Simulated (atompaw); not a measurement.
**manganese (Mn): PAW (atompaw) pseudisation with PBEsol, scalar-relativistic reference atom.**

manganese (Mn), PAW, made with atompaw 4.2.0.5 (PBEsol, scalar-relativistic). Core [Ne], reference 3s2 3p6 3d5.5 4s1.5 4p0. Waves: 3s (bound): rc 1.45 bohr; 4s (bound): rc 2.25 bohr; 3p (bound): rc 1.25 bohr; 4p (bound, empty): rc 1.60 bohr; 3d (bound): rc 2.25 bohr; 3d channel at 0.25 Ry: rc 2.25 bohr. Local part: bessel scheme, radius 0.94 bohr. Core correction: smooth core density matched at 2.20 bohr. Augmentation charge: besselshape compensation charge, radius 1.75 bohr; PAW radius 2.25 bohr; waves and projectors: modrrkj vanderbiltortho.

All-electron outer shells of the reference configuration (PBEsol, scalar-relativistic, ld1.x):

| shell | level (eV) | outermost node (bohr) | outermost maximum (bohr) |
| --- | --- | --- | --- |
| 2s | -740.46 | 0.08 | 0.23 |
| 2p | -627.14 | – | 0.19 |
| 3s | -83.31 | 0.34 | 0.74 |
| 3p | -52.23 | 0.31 | 0.75 |
| 3d | -4.91 | – | 0.76 |
| 4s | -4.60 | 1.06 | 2.57 |
| 4p | -1.10 | 1.17 | 3.60 |

Question: Does the generator finish with these settings?

Answer: Yes, a potential is produced.

Question: Estimate the cutoffs (Ry, on a coarse ladder) from which the occupation-weighted sum of valence levels, in a spherical-Bessel basis at the reference potential, stays within 10 and 1 mRy of its value at 400 Ry.

Answer: 55 Ry and 90 Ry.

Question: What does a ghost test show?

Answer: No extra level below or beside the all-electron valence levels (s, p, d, f tested).

Question: Is the overlap operator S = 1 + Σ q|β⟩⟨β| positive definite (Bessel basis up to 400 Ry)?

Answer: Yes: its lowest eigenvalue is 0.66 (p channel).

Question: Which valence shell sets the plane-wave cutoff?

Answer: 3p: its level needs 70 Ry to come within 1 mRy, against 35 Ry for 3s.

The atompaw run behind this needed 9.7 s of wall time on one thread (processor not recorded).
